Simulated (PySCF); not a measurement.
Electron correlation in Po (polonium, neutral)

[Xe] 4f14 5d10 6s2 6p4, high-spin 3P determinant. Computed with PySCF 2.14 in aug-cc-pwCVTZ-PP with ECP60MDF (8s7p6d4f1g, 96 functions), with scalar relativity through the core potential. Frozen: 5s2 5p6 5d10; 6 electrons correlated.

```json
{"level": "CCSD", "correlation energy (mhartree)": "-93.45"}
{"level": "(T)", "correlation energy (mhartree)": "-2.94"}
{"level": "CCSD(T)", "correlation energy (mhartree)": "-96.39"}
```

Diagnostics: T1 = 0.0074, D1 = 0.0192, largest double amplitude 0.033.

Spin-orbit coupling is strong in this species (close to jj coupling), so the high-spin LS determinant is a model state, not a physical level.

Cost of the coupled-cluster step: of the order of 40 core-seconds, for 6 correlated electrons.

Spin-orbit coupling is strong in this species, so the high-spin LS determinant is a model state.
